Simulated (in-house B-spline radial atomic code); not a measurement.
Checks on a self-consistent run for the berkelium ion Bk⁷⁺, [Xe] 4f14 (5d3/2)4 (5d5/2)5 (5f7/2)4 6s2 6p6 10s1. Method: Dirac-Hartree-Fock, average of the jj configuration, Fermi nucleus of rms radius 5.81532 fm. Calculated with a B-spline radial code for spherical atoms.

```json
{"orbital": "1s1/2", "q": "2", "ε (Eh)": "-4876.14223", "<1/r>": "135.014", "<r²>": "0.000224829", "small-component weight": "0.1442"}
{"orbital": "2s1/2", "q": "2", "ε (Eh)": "-940.79849", "<1/r>": "34.5672", "<r²>": "0.00327978", "small-component weight": "0.034373"}
{"orbital": "2p1/2", "q": "2", "ε (Eh)": "-908.12777", "<1/r>": "34.5187", "<r²>": "0.00223591", "small-component weight": "0.034543"}
{"orbital": "2p3/2", "q": "4", "ε (Eh)": "-724.33570", "<1/r>": "24.2239", "<r²>": "0.00339192", "small-component weight": "0.02855"}
{"orbital": "3s1/2", "q": "2", "ε (Eh)": "-248.48021", "<1/r>": "12.5075", "<r²>": "0.0212305", "small-component weight": "0.011908"}
{"orbital": "3p1/2", "q": "2", "ε (Eh)": "-233.57617", "<1/r>": "12.4093", "<r²>": "0.0189923", "small-component weight": "0.011867"}
{"orbital": "3p3/2", "q": "4", "ε (Eh)": "-190.24839", "<1/r>": "9.68892", "<r²>": "0.0250141", "small-component weight": "0.010119"}
{"orbital": "3d3/2", "q": "4", "ε (Eh)": "-167.07639", "<1/r>": "9.57189", "<r²>": "0.0186912", "small-component weight": "0.0099744"}
{"orbital": "3d5/2", "q": "6", "ε (Eh)": "-158.64665", "<1/r>": "9.05206", "<r²>": "0.0202855", "small-component weight": "0.0095456"}
{"orbital": "4s1/2", "q": "2", "ε (Eh)": "-70.59817", "<1/r>": "5.35689", "<r²>": "0.097241", "small-component weight": "0.0043916"}
{"orbital": "4p1/2", "q": "2", "ε (Eh)": "-63.72275", "<1/r>": "5.24671", "<r²>": "0.0964249", "small-component weight": "0.0042923"}
{"orbital": "4p3/2", "q": "4", "ε (Eh)": "-51.97352", "<1/r>": "4.34171", "<r²>": "0.121738", "small-component weight": "0.0036647"}
{"orbital": "4d3/2", "q": "4", "ε (Eh)": "-41.09464", "<1/r>": "4.15975", "<r²>": "0.119522", "small-component weight": "0.0034368"}
{"orbital": "4d5/2", "q": "6", "ε (Eh)": "-38.95662", "<1/r>": "3.97388", "<r²>": "0.127794", "small-component weight": "0.0032728"}
{"orbital": "4f5/2", "q": "6", "ε (Eh)": "-24.60000", "<1/r>": "3.71665", "<r²>": "0.117678", "small-component weight": "0.0029122"}
{"orbital": "4f7/2", "q": "8", "ε (Eh)": "-24.06644", "<1/r>": "3.65181", "<r²>": "0.121214", "small-component weight": "0.0028519"}
{"orbital": "5s1/2", "q": "2", "ε (Eh)": "-20.24196", "<1/r>": "2.40537", "<r²>": "0.403407", "small-component weight": "0.001467"}
{"orbital": "5p1/2", "q": "2", "ε (Eh)": "-17.33376", "<1/r>": "2.30046", "<r²>": "0.431061", "small-component weight": "0.0013766"}
{"orbital": "5p3/2", "q": "4", "ε (Eh)": "-14.33945", "<1/r>": "1.96903", "<r²>": "0.538406", "small-component weight": "0.0011568"}
{"orbital": "5d3/2", "q": "4", "ε (Eh)": "-9.87307", "<1/r>": "1.76623", "<r²>": "0.644744", "small-component weight": "0.00096503"}
{"orbital": "5d5/2", "q": "5", "ε (Eh)": "-9.56043", "<1/r>": "1.69769", "<r²>": "0.689061", "small-component weight": "0.00091493"}
{"orbital": "5f7/2", "q": "4", "ε (Eh)": "-4.67728", "<1/r>": "1.30392", "<r²>": "1.11628", "small-component weight": "0.00057362"}
{"orbital": "6s1/2", "q": "2", "ε (Eh)": "-6.44515", "<1/r>": "1.09799", "<r²>": "1.68359", "small-component weight": "0.00043334"}
{"orbital": "6p1/2", "q": "2", "ε (Eh)": "-5.33789", "<1/r>": "1.02054", "<r²>": "1.92135", "small-component weight": "0.00038549"}
{"orbital": "6p3/2", "q": "4", "ε (Eh)": "-4.65023", "<1/r>": "0.893967", "<r²>": "2.37242", "small-component weight": "0.00031994"}
{"orbital": "10s1/2", "q": "1", "ε (Eh)": "-0.73668", "<1/r>": "0.166283", "<r²>": "74.5809", "small-component weight": "2.835e-05"}
```

Electron-electron repulsion V_ee = 10975.9983 hartree.

**Question.** What total energy follows from the eigenvalues?

**Answer.** The eigenvalues count the repulsion twice, so E = Σqε - V_ee = -21188.974 - 10975.998 = -32164.972 hartree; the run printed -32164.972.

**Question.** Does the Dirac virial theorem hold?

**Answer.** For a point nucleus E = -2c²Σq·w, with w the small-component weight. Here Σq·w = 0.85531 and c = 137.0360, so the ratio E/(-2c²Σq·w) is 1.001290; the finite nucleus accounts for the departure from 1.

**Question.** What diamagnetic shielding (Lamb formula) and susceptibility (Langevin formula) do the radii give?

**Answer.** σ = (α²/3)Σq<1/r> = 862.892/(3·137.036²) = 15317 ppm, and χ = -0.79199×10⁻⁶·Σq<r²> = -86.95×10⁻⁶ cm³/mol with Σq<r²> = 109.79 bohr². Both are non-relativistic formulas without the paramagnetism of open shells; for so heavy an element the full relativistic shielding is larger by tens of per cent and can be twice as large.

Timing: the calculation behind this took 1.8 s of wall time on one thread (processor not recorded).
